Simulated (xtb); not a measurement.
xtb input (GFN2-xTB):

```bash
xtb mol.xyz --gfn 2 --ohess tight --chrg 0 --uhf 1
```
mol.xyz:
```
8

C      2.16941652    -0.03239311    -0.11227654
C      1.04964926     0.47646358     0.10949435
C     -0.37359106     0.01820740     0.00238965
F     -0.97228603     0.07062730     1.25259657
F     -0.47291337    -1.23003364    -0.41724806
F     -1.11318232     0.78138415    -0.82626287
H      3.08917447     0.56919049    -0.00257784
H      2.35316771    -0.98353350    -0.50768653
```

End of the output:

```
   ------------------------------------------------------------------------

         :::::::::::::::::::::::::::::::::::::::::::::::::::::
         ::                  THERMODYNAMIC                  ::
         :::::::::::::::::::::::::::::::::::::::::::::::::::::
         :: total free energy         -21.504700665936 Eh   ::
Note: The following floating-point exceptions are signalling: IEEE_DENORMAL
normal termination of xtb
         ::.................................................::
         :: total energy              -21.514922792627 Eh   ::
         :: zero point energy           0.040368140790 Eh   ::
         :: G(RRHO) w/o ZPVE           -0.030146014098 Eh   ::
         :: G(RRHO) contrib.            0.010222126692 Eh   ::
         :::::::::::::::::::::::::::::::::::::::::::::::::::::

optimized geometry written to: xtbopt.xyz

           -------------------------------------------------
          | TOTAL ENERGY              -21.514922792627 Eh   |
          | TOTAL ENTHALPY            -21.467363716129 Eh   |
          | TOTAL FREE ENERGY         -21.504700665936 Eh   |
          | GRADIENT NORM               0.000234255995 Eh/α |
          | HOMO-LUMO GAP               3.286775048819 eV   |
           -------------------------------------------------

------------------------------------------------------------------------
------------------------------------------------------------------------
 total:
 SCF:
 ANC optimizer:
 analytical hessian:
```
